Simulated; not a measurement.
`F[SiH2]NC[SiH3]` + `C[CH2][GeH]([F])[Cl]` → `C[CH2][GeH]([SiH3])[Cl]` + `FCN[SiH2]F`  (redistribution)

Program: an electronic-structure code. Geometries: PBE0-D4/def2-TZVP. ΔE: electronic, gas phase. CBS: MP2 limit from def2 TZ/QZ plus the TZ coupled-cluster correction, frozen cores. Functionals use def2-TZVPP. B3LYP here is the variant with VWN-RPA as its local correlation; programs differ in this. For Ge outer-core shells are correlated without core-valence functions, which leaves a few kJ/mol of doubt a bond. Scalar relativity is left out up to krypton. One conformer a species, not always the lowest.

`F[SiH2]NC[SiH3]`:

Z-matrix (Å, degrees):
```
Si
N 1 1.696
F 1 1.605 2 114.7
H 1 1.480 2 107.2 3 118.0
H 1 1.480 2 109.2 3 -117.8
C 2 1.453 1 128.2 3 72.8
H 2 1.009 1 116.6 3 -88.2
Si 6 1.891 2 116.9 1 27.4
H 6 1.098 2 109.8 1 146.9
H 6 1.100 2 112.0 1 -95.7
H 8 1.486 6 111.7 2 -63.2
H 8 1.485 6 111.6 2 59.4
H 8 1.487 6 105.9 2 178.3
```

`C[CH2][GeH]([F])[Cl]`:

Cartesian coordinates in Å:
```
C 0.135 0.919 -1.146
C -0.673 -0.088 -0.338
Ge 0.214 -0.643 1.292
F -0.765 -1.859 2.052
Cl 2.071 -1.605 0.810
H -0.399 1.199 -2.057
H 1.103 0.508 -1.442
H 0.321 1.836 -0.582
H -1.646 0.318 -0.046
H -0.864 -1.000 -0.909
H 0.502 0.414 2.366
```

`C[CH2][GeH]([SiH3])[Cl]`:

```xyz
14

C     0.615   -1.626   -0.777
C     0.742   -0.182   -1.235
Ge    0.424    1.117    0.194
Si   -1.656    0.872    1.334
Cl    1.950    0.747    1.707
H     0.830   -2.318   -1.595
H    -0.393   -1.848   -0.415
H     1.311   -1.846    0.036
H     0.033    0.046   -2.037
H     1.742    0.022   -1.627
H     0.678    2.558   -0.293
H    -2.780    1.100    0.385
H    -1.738    1.860    2.439
H    -1.759   -0.504    1.885
```

`FCN[SiH2]F`:

```xyz
10

F     2.087    0.521   -0.481
C     1.275   -0.010    0.517
N    -0.053    0.457    0.436
Si   -1.276   -0.242   -0.533
F    -1.241    0.205   -2.067
H     1.737    0.271    1.467
H     1.297   -1.096    0.396
H    -0.177    1.398    0.777
H    -2.582    0.202   -0.003
H    -1.066   -1.706   -0.509
```

CCSD(T)/CBS gives +83.3 kJ/mol.

(1) Another level gave +75.6 kJ/mol. Which?
A. B3LYP/def2-TZVPP
B. ωB97X-V/def2-TZVPP
C. PBE-D4/def2-TZVPP
D. SCS-MP2/def2-TZVPP

Largest T1 diagnostic among the species: 0.011.

Results:

(1) A. B3LYP 75.6, SCS-MP2/def2-TZVPP 89.0, ωB97X-V 80.5, PBE-D4 67.9 kJ/mol.

From PBE to PBE0 (25 % exact exchange), in def2-TZVPP and without D4, ΔE moves by +3.6 kJ/mol.

CCSD(T)/CBS has its own doubt, a few kJ/mol and more with outer-core shells, so smaller differences from it don't rank the levels.

Wall-clock times of runs on species here (10 to 14 atoms): PBE-D4/def2-TZVPP single point (4 runs), 1.6 to 8 s each on 2 to 4 threads; PBE0-D4/def2-TZVPP single point (4 runs), 2.2 to 14 s each on 2 to 4 threads; wB97X-V/def2-TZVPP single point (4 runs), 4.6 to 22 s each on 2 to 4 threads; PBE0-D4/def2-TZVP relaxation (4 runs), 16 to 22 s each on 2 to 4 threads, plus one NVIDIA H100 GPU for 2 of the runs; CCSD(T)/def2-TZVPP single point (4 runs), 4.4 to 93 s each on 2 to 4 threads, plus one NVIDIA H100 GPU for 2 of the runs. They ran on various AMD EPYC and Intel Xeon processors (where recorded). Some hosts and some GPUs were shared, so the times are rough. The program was a development build.
